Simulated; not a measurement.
Input (wB97X-V/def2-TZVP):

Input:
```yaml
crystal:
  periodic: [false, false, false]
  atoms:
    - {symbol: Rb, position_ang: [-0.00000000, -0.00000000, -1.92032908]}
    - {symbol: I, position_ang: [0.00000000, 0.00000000, 1.34060710]}
basis:
  gaussian:
    orbitals: def2-TZVP
hamiltonian:
  xc: {name: wB97X-V}
relax: {f_tol: 0.003, max_steps: 100}
```

End of the output:

```
integrals: 0.09 GiB planned
294 factors; integrals over basis functions are off by at most 4.5e-6 eV
mean field: 0.40 GiB planned
mean field -8758.51572488 eV, -321.8695161541 hartree, gradient 9.1e-6 eV, S^2 0.000000; 0 other end points of the search recorded, 0 dependent functions left out
the calculation of the forces begins
reference -8758.51572223 eV, -321.8695160568 hartree; 17, 17 occupied and 66, 66 virtual orbitals, 713 factors
relax step   2: F+E_penalty+E_count = -8758.51572488 eV  Δ(F+E_penalty+E_count) = -5.785e-4 eV  max|allowed force component| = 3.783e-2 eV/Å  Δτ_max = 0.0053 Å  (34 SCF iters, accepted)
these checks for a lower state are left out or cut short: starts, cluster_reference, orbital_swaps, neighbouring_geometries, increment
integrals: 0.06 GiB planned
713 factors; their error is unknown
integrals: 0.09 GiB planned
294 factors; integrals over basis functions are off by at most 4.5e-6 eV
mean field: 0.40 GiB planned
mean field evaluation 32: about -8758.5159 eV, gradient 9.0e-6 eV
mean field -8758.51593926 eV, -321.8695240325 hartree, gradient 9.0e-6 eV, S^2 0.000000; 0 other end points of the search recorded, 0 dependent functions left out
the calculation of the forces begins
reference -8758.51593662 eV, -321.8695239356 hartree; 17, 17 occupied and 66, 66 virtual orbitals, 713 factors
relax step   3: F+E_penalty+E_count = -8758.51593926 eV  Δ(F+E_penalty+E_count) = -2.144e-4 eV  max|allowed force component| = 1.346e-3 eV/Å  Δτ_max = 0.0058 Å  (34 SCF iters, accepted)
integrals: 0.06 GiB planned
713 factors; their error is unknown
integrals: 0.09 GiB planned
294 factors; integrals over basis functions are off by at most 4.5e-6 eV
mean field: 0.40 GiB planned
mean field -8758.51593926 eV, -321.8695240325 hartree, gradient 9.2e-6 eV, S^2 0.000000; 1 other end points of the search recorded, 0 dependent functions left out
the calculation of the forces begins
reference -8758.51593662 eV, -321.8695239356 hartree; 17, 17 occupied and 66, 66 virtual orbitals, 713 factors
Total energy: -8758.51593662 eV, -321.8695239356 hartree
Atom 0 at     0.000000     0.000000    -1.909230 Å, force     0.000000    -0.000000    -0.001346 eV/Å
Atom 1 at    -0.000000    -0.000000     1.329508 Å, force    -0.000000     0.000000     0.001346 eV/Å
Dipole moment:    -0.000000     0.000000    -2.529508 e Å
```
